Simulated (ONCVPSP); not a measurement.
# LDA (Perdew-Wang 92) ONCV dataset for Be, non-relativistic all-electron reference.

ONCVPSP 4.0.1 input, shortened (lines: element, Z, core and valence counts, functional; n l f; lmax; l rc ep ncon nbas qcut; lloc lpopt rc5 dvloc0; l nproj debl; icmod fcfact rcfact), LDA (Perdew-Wang 92), non-relativistic:

```
  Be 4.00    1    1  -001012      upf
    1    0    2.00
    2    0    2.00
    1
    0    1.65    0.00    4    7    3.70
    1    1.60    0.04    4    9    5.10
    4    5    1.15    5.50
    0    2    3.90
    1    1    0.80
    3    4.25    1.55
```

In the p channel the program set the typed energies aside and used 0.050 Ha.

All-electron outer shells of the reference configuration (LDA (PZ), non-relativistic, ld1.x):

```csv
shell,level (eV),outermost node (bohr),outermost maximum (bohr)
1s,-104.92,–,0.27
2s,-5.61,0.60,2.04
```

Estimate the cutoffs (Ha) at which the residual kinetic energy of the hardest occupied pseudo-wave falls to 1 and 0.1 mHa per electron.

6.1 Ha and 16 Ha. The cutoffs count occupied waves only; projector 2 of the s channel, the hardest unoccupied one, needs 24 Ha at the loose tolerance.

Does the potential have ghost states?

No bound ghost flagged; no localised positive-energy state flagged.

Tests: 2s1; 2s1.5; 2s1 2p1; 2s0 2p1. Which has the largest error in its energy relative to the reference configuration, and how large is it?

2s0 2p1, with +6.3 meV (all-electron minus pseudo) on +13.32 eV.

The ONCVPSP run behind this needed 3 s of wall time on one thread (processor not recorded).
